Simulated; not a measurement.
## Reading a saddle point

A first-order saddle point of CH$_{8}$FNSi, closed shell, PBE0-D4/def2-TZVP, with one imaginary mode of 954i cm⁻¹:

```json
{"atom": "Si1", "x (Å)": "-0.1422", "y (Å)": "0.6750", "z (Å)": "0.2829"}
{"atom": "C2", "x (Å)": "0.5823", "y (Å)": "-1.2818", "z (Å)": "0.5466"}
{"atom": "H3", "x (Å)": "-0.9954", "y (Å)": "1.0185", "z (Å)": "1.4408"}
{"atom": "H4", "x (Å)": "1.2163", "y (Å)": "1.1754", "z (Å)": "0.6738"}
{"atom": "N5", "x (Å)": "-0.2624", "y (Å)": "1.3780", "z (Å)": "-1.2520"}
{"atom": "H6", "x (Å)": "-0.6446", "y (Å)": "-1.0486", "z (Å)": "0.0903"}
{"atom": "F7", "x (Å)": "-1.6492", "y (Å)": "-0.4987", "z (Å)": "-0.2821"}
{"atom": "H8", "x (Å)": "0.8785", "y (Å)": "-1.1321", "z (Å)": "1.5851"}
{"atom": "H9", "x (Å)": "1.4446", "y (Å)": "-1.2373", "z (Å)": "-0.1157"}
{"atom": "H10", "x (Å)": "0.1853", "y (Å)": "-2.3066", "z (Å)": "0.4895"}
{"atom": "H11", "x (Å)": "0.4331", "y (Å)": "2.0161", "z (Å)": "-1.5943"}
{"atom": "H12", "x (Å)": "-1.0461", "y (Å)": "1.2419", "z (Å)": "-1.8650"}
```

Computed with an electronic-structure code (basis: def2-TZVPP and def2-QZVPP); correlated methods freeze the cores. Extrapolation: Hartree–Fock as exp(−7.88 √X), correlation as X^−2.97.

**Question.** Which contacts change along the imaginary mode, and what lies on either side? (Judge from chemistry; the calculation decides.)

**Answer.** The calculation gives: The step is CH₇NSi ([CH3][SiH2][NH2]) + HF → SiNH₄F ([NH2][SiH2][F]) + CH₄, with the molecules in contact on both sides. Shortening one way: Si1–F7, C2–H6; lengthening the same way: Si1–C2, H6–F7.
| pair | one side (Å) | saddle (Å) | other side (Å) |
| --- | --- | --- | --- |
| Si1–F7 | 3.48 | 1.99 | 1.61 |
| C2–H6 | 3.10 | 1.33 | 1.09 |
| Si1–C2 | 1.86 | 2.10 | 3.89 |
| H6–F7 | 0.96 | 1.20 | 2.82 |

**Question.** Which side is lower, and how far does the saddle lie above each? (Judge from chemistry; the value comes from the calculation.)

**Answer.** By the calculation: The side with Si1–F7, C2–H6 short is lower by 1.244 eV; the saddle lies 3.042 eV above it and 1.798 eV above the other (CCSD(T) at an estimated basis limit (MP2 extrapolated from triple and quadruple zeta, plus CCSD(T) − MP2 in triple zeta); electronic energies).

T1 diagnostic: at most 0.012.

Labels in which every atom is bracketed show which atoms are joined, not bond orders.

For scale, one of the runs: CCSD(T)/def2-TZVPP, 247 basis functions (an equivalent command: `dft run in.yaml --threads 4`). The run took 100 s on 4 CPU threads (shared host), with 5.2 GiB of host memory at its peak.
